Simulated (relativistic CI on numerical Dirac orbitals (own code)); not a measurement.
Sensitivity of the levels of No LXXII to α and to the nuclear radius

Calculated at this level of theory: Dirac-Coulomb-Breit CI, separate exchange-only KLI orbitals for each configuration, derivatives by finite differences, unscaled Slater integrals, QED left out (own radial code, finite nucleus).

CI space (outside the closed core [Ar] 3d10): 4s2 4p, 4s2 4d, 4s 4p2, 4p3, 4s2 4f, 4s 4p 4d, 4s 4p 4f, 4p 4d2. Levels of other configurations are missing.

With x = (α/α₀)² − 1 an excitation energy changes as ω = ω₀ + qx; K = 2q/ω₀ is the relative enhancement. Terms are leading LS components, so labels can repeat. The field-shift factor is F = δν/δ⟨r²⟩ for the transition from the lowest level.

Lowest level 4s2 4p 2P°_1/2.

```tsv
Level	ω₀ (cm⁻¹)	q (cm⁻¹)	K	F (GHz/fm²)
4s 4p2 4P_1/2	1496178	465500	0.622	-34600
4s2 4p 2P°_3/2	4515476	6.933e+06	3.07	-6900
4s 4p2 4P_3/2	5814365	7.368e+06	2.53	-41100
4s 4p2 2D_5/2	5935517	7.379e+06	2.49	-41000
4s 4p2 2D_3/2	6092905	7.349e+06	2.41	-39400
4s 4p2 2P_1/2	6119592	7.358e+06	2.4	-41200
4s2 4d 2D_3/2	6708398	7.123e+06	2.12	-8450
4p3 2P°_3/2	7554623	7.836e+06	2.07	-73400
4s2 4d 2D_5/2	7556363	8.043e+06	2.13	-6710
4s 4p 4d 4F°_3/2	7869919	7.542e+06	1.92	-41700
4s 4p 4d 4F°_5/2	7985219	7.564e+06	1.89	-41100
4s 4p 4d 4D°_1/2	8162244	7.574e+06	1.86	-41100
4s 4p 4d 2P°_3/2	8198276	7.593e+06	1.85	-42300
```

At this charge energies of transitions that change n are usually good to better than 1 %, and those within a shell (Δn = 0) to a few per cent.
